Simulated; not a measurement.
Reaction (isomerisation): `C=C=C([SiH3])CCl` → `C=C1[SiH2]CC1Cl`

Computed with an electronic-structure code on PBE0-D4/def2-TZVP structures; ΔE is electronic, products minus reactants. CBS: MP2 limit from def2 TZ/QZ plus the TZ coupled-cluster correction, frozen cores. Functionals use def2-TZVPP. B3LYP here is the variant with VWN-RPA as its local correlation; programs differ in this. One conformer a species, not always the lowest.

`C=C=C([SiH3])CCl`:

```xyz
13

C     0.847    0.962    2.110
C     0.481    0.443    0.976
C     0.092   -0.064   -0.161
Si   -1.714    0.084   -0.642
C     1.073   -0.740   -1.070
Cl    0.593   -2.435   -1.404
H     0.813    0.381    3.026
H     1.197    1.987    2.172
H    -1.794    0.464   -2.078
H    -2.338    1.135    0.198
H    -2.434   -1.199   -0.448
H     2.071   -0.770   -0.636
H     1.112   -0.249   -2.043
```

`C=C1[SiH2]CC1Cl`:

```xyz
13

C    -0.778   -1.732    0.850
C    -0.293   -0.744    0.117
Si    1.266   -0.239   -0.792
C     0.530    1.422   -0.247
C    -0.797    0.679   -0.016
Cl   -1.810    1.286    1.329
H    -1.676   -1.601    1.447
H    -0.287   -2.698    0.897
H     1.253   -0.485   -2.258
H     2.581   -0.652   -0.237
H     0.473    2.293   -0.897
H     0.969    1.711    0.711
H    -1.431    0.762   -0.903
```

CCSD(T)/CBS gives -14.8 kcal/mol.

(1) Another level gave -14.7 kcal/mol. Which?
A. MP2/def2-TZVPP
B. B3LYP-D4/def2-TZVPP
C. ωB97M-V/def2-TZVPP
D. PBE/def2-TZVPP

Largest T1 diagnostic among the species: 0.012.

Answers

(1) C. ωB97M-V -14.7, MP2/def2-TZVPP -16.1, PBE -13.5, B3LYP-D4 -10.5 kcal/mol.

The D4 term adds −1.1 kcal/mol with B3LYP and −0.5 kcal/mol with PBE0; it sums over pairs of atoms, weighted by their polarisabilities, and B3LYP, whose exchange is more repulsive, gets the larger term. From PBE to PBE0 (25 % exact exchange), in def2-TZVPP and without D4, ΔE moves by −2.2 kcal/mol. In def2-TZVPP, CCSD(T) changes the Hartree–Fock value by −5.3 kcal/mol (the triples alone add −0.2 kcal/mol) and MP2 changes it by −7.4 kcal/mol.

CCSD(T)/CBS has its own doubt, a few kJ/mol and more with outer-core shells, so smaller differences from it don't rank the levels.

Wall-clock times of runs on species here (13 atoms): PBE0-D4/def2-TZVPP single point (2 runs), 2 to 3.6 s each; B3LYP-D4/def2-TZVPP single point (2 runs), 3.2 to 4.1 s each; wB97M-V/def2-TZVPP single point (2 runs), 5.5 to 7 s each; CCSD(T)/def2-TZVPP single point (2 runs), 6 to 7.5 s each; PBE0-D4/def2-TZVP relaxation (2 runs), 19 to 34 s each. They ran on one NVIDIA H100 GPU, with 2 threads of AMD EPYC 7R13. The hosts and some GPUs were shared, so the times are rough. The program was a development build.
